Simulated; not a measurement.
All-electron atom: Cd II in [Kr] 4d7.5 5s1 5p2.5 (fractional occupations, a model configuration).

All-electron calculation, non-relativistic Kohn-Sham, SCAN, spin-polarised, spherical densities, point nucleus; open shells are filled with parallel spins first (spin-orbit coupling, left out, can overturn this in heavy ions); meta-GGA in the generalised Kohn-Sham scheme; relativity is left out, which matters for an element this heavy. Program: a radial shooting solver on a logarithmic mesh with Libxc functionals.

Energy parts (eV):
| part | energy |
|---|---|
| total | -148738.894 |
| kinetic | 148680.480 |
| electron-nucleus | -352920.650 |
| Hartree | 59602.233 |
| exchange-correlation | -4100.957 |

Orbitals (lengths in bohr, moments of r in powers of bohr; r(90%) holds 90 % of the orbital's charge):
orbital,occ.,eigenvalue (eV),r(90%)
1s up,1,-25724.04,0.0564
1s down,1,-25723.89,0.0564
2s up,1,-3776.650,0.211
2s down,1,-3775.968,0.211
2p up,3,-3518.823,0.190
2p down,3,-3518.210,0.190
3s up,1,-729.1276,0.544
3s down,1,-728.7816,0.543
3p up,3,-623.7683,0.544
3p down,3,-623.2941,0.543
3d up,5,-430.3725,0.527
3d down,5,-429.6083,0.527
4s up,1,-127.7915,1.30
4s down,1,-124.5515,1.30
4p up,3,-93.2978,1.40
4p down,3,-90.0582,1.40
4d up,5,-36.9673,1.79
4d down,2.5,-33.5429,1.77
5s up,1,-19.7138,3.49
5p up,2.5,-12.5560,4.11

The highest occupied level is 5p up at -12.556 eV. The electron density at the nucleus is 7.766e+04 e/bohr^3. The spin density at the nucleus is 16.52 e/bohr^3 (1s -0.07, 2s -0.41, 3s 0.50, 4s 0.20, 5s 16.30). Summed over all electrons, <r^2> = 51.44 bohr^2, which gives a Langevin (diamagnetic) susceptibility term of -40.7 x 10^-6 cm^3/mol. The density falls to 0.001 e/bohr^3 at r = 4.47 bohr. Spin moment in Bohr magnetons: 6. Virial ratio -V/T = 2.00039.

Empty levels of this run are not shown, since the potential may be unsettled where no density lies.

Run time: the calculation behind this needed 0.23 s on one thread (processor not recorded).
